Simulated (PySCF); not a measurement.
## Spinor energies of Mt⁸²⁺ (meitnerium, charge +82)

Start: [Ar] 3d9; 3d3/2 filled at m_j = -3/2, -1/2, +1/2, +3/2; 3d5/2 filled at m_j = -3/2, -1/2, +1/2, +3/2, +5/2. Calculated with PySCF 2.14 in an even-tempered Gaussian basis (14 s from 35 bohr⁻², ratio 2.8; 13 p from 45 bohr⁻², ratio 2.8; 8 d from 45 bohr⁻², ratio 2.8; 3 f from 160 bohr⁻², ratio 3): generalised Hartree-Fock with the X2C-1e Hamiltonian and a Gaussian nucleus; one run each with spin-orbit coupling (SO) switched off, then screened by Boettger's factors.

```
spinor shell  electrons  ε, spin-free (eV)  ε, screened SO (eV)  weight of nominal j (screened SO)  rms radius, screened SO (bohr)
       1s1/2          2          -185172.1            -184930.0                              1.000                          0.0114
       2s1/2          2           -42392.3             -42316.7                              1.000                          0.0466
       2p1/2          2           -34118.2             -41301.3                              1.000                          0.0382
       2p3/2          4           -34118.2             -31972.3                              1.000                          0.0501
       3s1/2          2           -15588.7             -15567.5                              1.000                           0.118
       3p1/2          2           -13296.7             -15122.8                              1.000                           0.111
       3d3/2          4           -11855.1             -12114.1                              1.000                           0.113
       3d5/2          5           -11855.1             -11678.8                              1.000                           0.118
```

(1) Where does 3p3/2 lie, and what is the 3p spin-orbit splitting (screened SO)?

```tsv
quantity	spin-free	screened SO
E (hartree)	-36264.59029	-36552.04765
M_J	5/2	5/2
⟨J²⟩	8.750	8.750
⟨L²⟩	6.000	6.401
⟨S²⟩	0.750	1.151
```

Each row is a mean over spinors that exchange with the open shell spreads, by up to 42.288 eV (3p3/2).

Breit and QED terms are absent; they matter most for the inner s and p1/2 levels.

Densities and radii are taken from the X2C orbitals without a picture-change correction, which distorts them close to the nucleus.

Without spin-orbit coupling the j labels of p, d and f shells carry no meaning; the spin-free column gives the mean over the occupied spinors of each nl shell.

Answers

(1) At -12725.2 eV, 2397.6 eV above 3p1/2.

Two timed runs behind this took 4.8 s of wall time each, on one thread of Arm Neoverse V2. The hosts were shared, so the times are rough. Work shared with other runs, such as the integrals, isn't counted.
